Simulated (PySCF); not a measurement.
**Telling isomers of C5H11NSi3 apart by NMR**

Method: GFN2-xTB structure, shielding tensors at PBE0/pcSseg-1 (GIAO), in PySCF (fast rotation and ring inversion assumed for equivalent nuclei, no solvent, a single conformation, non-relativistic Hamiltonian).

δ = σ(ref) − σ, references computed at the same level: ¹H (31.72 ppm) and ¹³C (186.93 ppm) against TMS. Where no couplings were computed, multiplicities follow the n + 1 count of equivalent neighbours, and m marks all less simple cases (inequivalent or close neighbours, rings, F or P nearby). Shifts are as computed. Against solution values, carbons near 30 ppm lie about +3 ppm off and those near 130 ppm about +5 ppm. Of 1211 compounds with measured shifts, 218 miss one by over three times the rms of a fit or turn the order of signals round; such compounds aren't used in these exercises.

(1) Tabulate the signals of `C=CC[Si]1(C#N)[SiH2]C[SiH2]1`, `N#CCC1=C[SiH2]C1([SiH3])[SiH3]` and their relative energies.

(2) What is the quickest way to tell C=CC[Si]1(C#N)[SiH2]C[SiH2]1 from N#CCC1=C[SiH2]C1([SiH3])[SiH3]?

Answers

(1) 
| SMILES | carbon types | δC | δH | E rel. (kcal/mol) |
| --- | --- | --- | --- | --- |
| C=CC[Si]1(C#N)[SiH2]C[SiH2]1 | 1×C 1×CH 3×CH2 | 141.2, 124.1, 123.3, 28.5, -10.1 | 6.26 (m, 1H), 5.46 (m, 1H), 5.43 (m, 1H), 4.79 (m, 2H), 4.76 (m, 2H), 2.23 (d, 2H), 0.74 (m, 1H), 0.58 (m, 1H) | 0.0 |
| N#CCC1=C[SiH2]C1([SiH3])[SiH3] | 3×C 1×CH 1×CH2 | 171.0, 132.3, 121.4, 23.1, 15.8 | 5.93 (t, 1H), 4.88 (m, 2H), 4.21 (s, 6H), 3.11 (s, 2H) | 25.4 |

Energies are electronic energies at PBE0/pcSseg-1 on these geometries, without zero-point or thermal terms, each for the one conformer computed, which needn't be the lowest.

(2) Both give the same number of carbon signals, but DEPT or the intensities differ. The first has a terminal =CH2 carbon at 123.3 ppm, the second an allylic fully substituted sp3 carbon bonded to 3 Si (C) at 15.8 ppm. Their most deshielded carbons lie at 141.2 and 171.0 ppm.

Of two timed runs behind this (PBE0/pcSseg-1 NMR shielding; inputs of 20 atoms), the shorter took 60 s of wall time and the longer 73 s, on one thread of Arm Neoverse V1 or Arm Neoverse V2. The hosts were shared, so the times are rough.
